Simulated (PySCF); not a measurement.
C5H13AsGe.
SMILES: `C[AsH][GeH2][CH]1CCC1`

Torsions of this conformer, `[CH3:1][AsH:2][GeH2:3][CH:4]1[CH2:5][CH2:6][CH2:7]1`: C1–As2–Ge3–C4 164°, As2–Ge3–C4–C5 163°.

The closed-shell ground state was solved at several levels (PySCF, density fitting, gas phase). One conformer (not necessarily the lowest) at the PBE0-D3(BJ)/def2-SVP geometry, without solvent, vibrations or thermal averaging. Relativistic effects, spin–orbit coupling among them, are left out although an element past zinc is present.

```csv
level,basis functions,HOMO (eV),LUMO (eV),gap (eV),dipole (D)
B3LYP/def2-SVPD,280,-6.57,-0.24,6.33,0.53
wB97X-D/pcSseg-1,232,-8.55,1.90,10.45,0.67
```

Estimate the row for PBE0/pcSseg-1, a basis of 232 functions; the other rows only guide the guess.

HOMO -6.81 eV, LUMO 0.19 eV, gap 7.00 eV, dipole 0.66 D.

Over all these levels, which gives the widest orbital gap and which the narrowest?

wB97X-D/pcSseg-1 (range-separated hybrid) has the widest, 10.45 eV, and B3LYP/def2-SVPD (global hybrid, 20 % exact exchange) the narrowest, 6.33 eV. Functional and basis both differ between the two, so the spread mixes both effects.

How far do the dipole and the HOMO energy spread over the levels?

The dipole runs from 0.53 to 0.67 D (mean 0.62 D) and the HOMO from -8.55 to -6.57 eV.

Wall times with 20 atoms in the input: PBE0/pcSseg-1 NMR shielding, 48 s; wB97X-D/pcSseg-1 NMR shielding, 55 s; TDDFT B3LYP/def2-SVPD, 3.6 min. They ran on one thread of Intel Xeon Platinum 8581C. This isn't a like-for-like benchmark. The hosts were shared with other jobs.
